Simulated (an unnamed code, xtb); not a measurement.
PBE against CCSD(T) for BH2(OH), multiplicity 1. Each level is taken at its own relaxed geometries (xtb for GFN1-xTB, GFN2-xTB; the unnamed code for the rest; where no basis is named, def2-TZVP; correlated levels with the program's default frozen cores; DFT functionals carry a dispersion term only where D3 is named; B3LYP without a tag has the VWN-RPA local term).

The structure compared is the lowest at CCSD(T) among those that both levels reach and that pass the checks made (modes over 15 cm⁻¹, clear bonding, no singlet with degenerate open orbitals and, where defined, T1 under 0.022 for singlets or 0.03 for open shells and <S²> within 0.1 of the pure value). Its geometry at CCSD(T):

```xyz
5

B      0.2758     0.3018     0.1131
H      1.4172     0.4345     0.4394
H     -0.4870     1.2239     0.0234
O     -0.1383    -0.9623    -0.1597
H     -1.0677    -0.9979    -0.4162
```
Charge 0, spin multiplicity 1.

```json
[
 {"quantity": "mean B–H bond (Å)", "GFN1-xTB": "1.189", "GFN2-xTB": "1.177", "B3LYP/6-31G*": "1.198", "HF": "1.193", "PBE": "1.205", "CAM-B3LYP": "1.194", "MP2": "1.194", "CCSD(T)": "1.197", "PBE − CCSD(T)": "+0.008"},
 {"quantity": "mean O–B bond (Å)", "GFN1-xTB": "1.343", "GFN2-xTB": "1.325", "B3LYP/6-31G*": "1.354", "HF": "1.341", "PBE": "1.359", "CAM-B3LYP": "1.346", "MP2": "1.358", "CCSD(T)": "1.358", "PBE − CCSD(T)": "+0.001"},
 {"quantity": "mean O–H bond (Å)", "GFN1-xTB": "0.961", "GFN2-xTB": "0.958", "B3LYP/6-31G*": "0.969", "HF": "0.941", "PBE": "0.973", "CAM-B3LYP": "0.962", "MP2": "0.965", "CCSD(T)": "0.965", "PBE − CCSD(T)": "+0.008"},
 {"quantity": "highest mode (cm⁻¹)", "GFN1-xTB": "3680", "GFN2-xTB": "3594", "B3LYP/6-31G*": "3767", "HF": "4161", "PBE": "3705", "CAM-B3LYP": "3856", "MP2": "3839", "CCSD(T)": "3822", "PBE − CCSD(T)": "-117"},
 {"quantity": "harmonic zero-point energy (kcal/mol)", "GFN1-xTB": "21.28", "GFN2-xTB": "21.33", "B3LYP/6-31G*": "22.32", "HF": "23.37", "PBE": "21.56", "CAM-B3LYP": "22.33", "MP2": "22.45", "CCSD(T)": "22.28", "PBE − CCSD(T)": "-0.71"}
]
```

The ab initio and DFT runs are restricted. Only some starts were tried; other isomers or loose complexes may lie lower. Modes are matched by rank, not by symmetry. 

CCSD(T) is a level with limits of its own, so these are differences from it and not errors. Differences are taken before rounding.
Bonds are judged by distance (1.2 times the sum of covalent radii, 1.32 for bridging hydrogen, 1.5 where pieces are held stiffly; atoms across a flat four-ring of two O, N, S or halogen bridges, and doubly bridged s-block atoms, are not joined).
